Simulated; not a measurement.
Ho, 67 electrons, occupied as [Xe] 4f11 6s2. All-electron calculation, scalar-relativistic Kohn-Sham, LDA (Slater exchange, Perdew-Wang correlation), spin-polarised, spherical densities, point nucleus; open shells are filled with parallel spins first (spin-orbit coupling, left out, can overturn this in heavy ions). Program: a radial shooting solver on a logarithmic mesh with Libxc functionals.

Unscreened Slater integrals over Kohn-Sham orbitals (hartree). They are taken over the spin-up orbitals. Empty in this configuration: 5d.

\begin{tabular}{lr}
integral & value \\ \hline
F0(6s,6s) & 0.22644 \\
F0(6s,4f) & 0.29712 \\
G3(6s,4f) & 0.0098133 \\
F0(6s,5p) & 0.28592 \\
G1(6s,5p) & 0.020012 \\
F0(6s,5d) & 0.24250 \\
G2(6s,5d) & 0.093859 \\
F0(4f,4f) & 1.1306 \\
F2(4f,4f) & 0.52143 \\
F4(4f,4f) & 0.32427 \\
F6(4f,4f) & 0.23251 \\
F0(4f,5p) & 0.71232 \\
F2(4f,5p) & 0.24256 \\
G2(4f,5p) & 0.13254 \\
G4(4f,5p) & 0.10010 \\
F0(4f,5d) & 0.38358 \\
F2(4f,5d) & 0.073722 \\
F4(4f,5d) & 0.034010 \\
G1(4f,5d) & 0.038845 \\
G3(4f,5d) & 0.028045 \\
G5(4f,5d) & 0.020564 \\
F0(5p,5p) & 0.59495 \\
F2(5p,5p) & 0.31778 \\
F0(5p,5d) & 0.36151 \\
F2(5p,5d) & 0.14035 \\
G1(5p,5d) & 0.14917 \\
G3(5p,5d) & 0.089703 \\
F0(5d,5d) & 0.27503 \\
F2(5d,5d) & 0.12735 \\
F4(5d,5d) & 0.079657 \\
\end{tabular}

Derived for the open shells (J is the average intra-shell exchange parameter used in DFT+U). 4f: F4/F2 = 0.622, F6/F2 = 0.446, J = (286 F2 + 195 F4 + 250 F6)/6435 = 0.04203 hartree.

The run behind this took 0.34 s on one thread of Arm Neoverse V2. The host was shared with other jobs.
